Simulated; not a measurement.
Consider the ligand exchange at the Se–C bond: `CC([SeH])=C=N` + PH₃ → `P[SeH]` + `CC=C=N`.

Isolated molecules relaxed with PBE0-D4/def2-TZVP; ΔE leaves out vibrations. CCSD(T)/CBS is the MP2 limit (def2-TZVPP, def2-QZVPP) plus CCSD(T) − MP2 in def2-TZVPP, frozen cores. This one scheme is used for every species. Functionals use def2-TZVPP. B3LYP here is the variant with VWN-RPA as its local correlation; programs differ in this. For Se outer-core shells are correlated without core-valence functions, which leaves a few kJ/mol of doubt a bond. Scalar relativity is left out up to krypton. One conformer a species, not always the lowest.

| level | ΔE (kJ/mol) | difference from CCSD(T)/CBS |
| --- | --- | --- |
| PBE-D4 | -53.1 | 0.6 |
| B3LYP-D4 | -53.3 | 0.4 |
| ωB97X-V | -52.7 | 1.0 |
| r2SCAN | -55.9 | -2.2 |
| B3LYP | -58.8 | -5.1 |
| HF/def2-TZVPP | -62.8 | -9.1 |
| CCSD/def2-TZVPP | -48.4 | 5.3 |
| HF/def2-QZVPP | -63.4 | -9.7 |
| HF/CBS(def2) | -63.5 | -9.8 |
| MP2/CBS(def2) | -50.2 | 3.5 |
| CCSD(T)/CBS | -53.7 | 0 |

Largest T1 diagnostic among the species: 0.013.

The D4 term adds +5.5 kJ/mol with B3LYP and +3.2 kJ/mol with PBE0; it sums over pairs of atoms, weighted by their polarisabilities, and B3LYP, whose exchange is more repulsive, gets the larger term. In def2-TZVPP, CCSD(T) changes the Hartree–Fock value by +17.2 kJ/mol (the triples alone add +2.9 kJ/mol) and MP2 changes it by +20.8 kJ/mol.

CCSD(T)/CBS has its own doubt, a few kJ/mol and more with outer-core shells, so smaller differences from it don't rank the levels.

Wall times of runs on species here (4 to 10 atoms): PBE-D4/def2-TZVPP single point (4 runs), 0.7 to 2.4 s each on 2 to 4 threads; wB97X-V/def2-TZVPP single point (4 runs), 2 to 7.5 s each on 2 to 4 threads; MP2/def2-QZVPP single point (3 runs), 8.5 to 19 s each on 2 to 4 threads; PBE0-D4/def2-TZVP vibrational analysis (3 runs), 8.5 s to 1.7 min each on 2 threads. They ran on various Arm Neoverse and Intel Xeon processors (where recorded). Some hosts were shared with other jobs. The program was a development build.
